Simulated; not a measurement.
A set of 12 reactions (substitution), with CCSD(T)/CBS values in kJ/mol:

```
                                                                        reaction     ΔE
                                            `Cc1cccs1` + HCl → `Clc1cccs1` + CH₄   35.0
                     `C=CC(C)Cl` + `N[SiH2][AlH2]` → `C=CN[SiH2][AlH2]` + `CCCl`  -39.1
                                 `N=CC(N)BF` + `OC[SeH]` → `N=COC[SeH]` + `NCBF`    0.1
                                         `OCCC[SiH3]` + H–F → `FCCC[SiH3]` + H₂O   -7.2
`C=C[Si](Cl)(Cl)Cl` + `O[Si](Cl)(Cl)Cl` → `C=CO[Si](Cl)(Cl)Cl` + `Cl[SiH](Cl)Cl`   82.6
    `F[SiH2]C(F)[SiH3]` + `[OH][GaH][Br]` → `FC([SiH3])[O][GaH][Br]` + `F[SiH3]`   44.2
                                          `BC(=C)NCF` + HBr → `BC(=C)Br` + `NCF`    9.6
                         `C=C(F)C(=N)O` + `C[SiH2]O` → `C=C(F)O[SiH2]C` + `N=CO`   18.1
                                             `CC(Br)Br` + HCl → `CC(Cl)Br` + HBr    7.1
                         `BC(=C)NCF` + `C1N[SiH2]1` → `BC(=C)N1C[SiH2]1` + `NCF`   -6.7
                                   `OCCC[SiH3]` + `OCCO` → `OCCOCCO` + `C[SiH3]`   21.8
   `C=C[SiH](F)N[SiH2]Cl` + `[GeH3][SeH]` → `C=C[Se][GeH3]` + `F[SiH2]N[SiH2]Cl`   49.7
```

Calculated with an electronic-structure code (gas phase, PBE0-D4/def2-TZVP geometries, no zero-point term in ΔE). CCSD(T)/CBS is the MP2 limit (def2-TZVPP, def2-QZVPP) plus CCSD(T) − MP2 in def2-TZVPP, frozen cores. This one scheme is used for every species. DFT in def2-TZVPP. B3LYP here is the variant with VWN-RPA as its local correlation; programs differ in this. For Br, Ga, Ge, Se outer-core shells are correlated without core-valence functions, which leaves a few kJ/mol of doubt a bond. Scalar relativity is left out up to krypton. One conformer a species, not always the lowest. Close contacts that the SMILES don't draw, and that count in the energies: Ga···F 2.17 Å in `FC([SiH3])[O][GaH][Br]`.

Problem. Give the mean, mean absolute and largest difference (level minus CCSD(T)/CBS, kJ/mol) for: PBE0-D4, B3LYP-D4, ωB97X-V, ωB97M-V, PBE, r2SCAN, PBE0, B3LYP, CCSD/def2-TZVPP, CCSD(T)/def2-TZVPP, HF/def2-QZVPP, MP2/def2-QZVPP, HF/CBS(def2), CCSD/CBS(def2). (Estimate.)

Solution. Computed: 
```
             level  mean  mean absolute  largest
           PBE0-D4  -3.4            5.0    -22.3
          B3LYP-D4  -4.6            5.5    -10.0
           ωB97X-V  -4.4            5.8    -10.9
           ωB97M-V  -3.0            4.7    -13.2
               PBE  -5.6            7.1    -22.5
            r2SCAN  -5.4            6.6    -23.4
              PBE0  -3.8            5.4    -18.9
             B3LYP  -5.5            5.9    -12.5
   CCSD/def2-TZVPP  -1.0            2.5     -5.2
CCSD(T)/def2-TZVPP  -1.6            2.2     -7.9
     HF/def2-QZVPP  -4.9           10.5     21.8
    MP2/def2-QZVPP   0.3            2.9     -5.3
      HF/CBS(def2)  -4.9           10.5     22.0
    CCSD/CBS(def2)   0.6            1.7      6.5
```

The largest T1 diagnostic in the set is 0.016, for `C=CN[SiH2][AlH2]` (customary mark 0.02).

CCSD(T)/CBS is a level of theory with its own doubt, and the functionals carry their triple-zeta basis error, so these figures describe this set and don't rank the functionals.

Wall-clock times of runs on species here (2 to 17 atoms): PBE0-D4/def2-TZVPP single point (43 runs), 0.15 to 13 s each on 2 to 4 threads, plus one NVIDIA H100 GPU for 5 of the runs; CCSD(T)/def2-QZVPP single point (10 runs), 0.75 s to 9.2 min each on 2 threads, plus one NVIDIA H100 GPU for 3 of the runs; wB97X-V/def2-TZVPP single point (43 runs), 0.4 to 13 s each on 2 to 4 threads, plus one NVIDIA H100 GPU for 5 of the runs; wB97M-V/def2-TZVPP single point (43 runs), 0.55 to 20 s each on 2 to 4 threads, plus one NVIDIA H100 GPU for 5 of the runs; PBE0-D4/def2-TZVP relaxation (43 runs), 0.65 to 89 s each on 2 to 4 threads, plus one NVIDIA H100 GPU for 6 of the runs; PBE0-D4/def2-TZVP vibrational analysis (30 runs), 0.8 s to 3.8 min each on 2 to 4 threads, plus one NVIDIA H100 GPU for 2 of the runs. They ran on various AMD EPYC and Arm Neoverse processors (where recorded). Some hosts and some GPUs were shared, so the times are rough. The program was a development build.
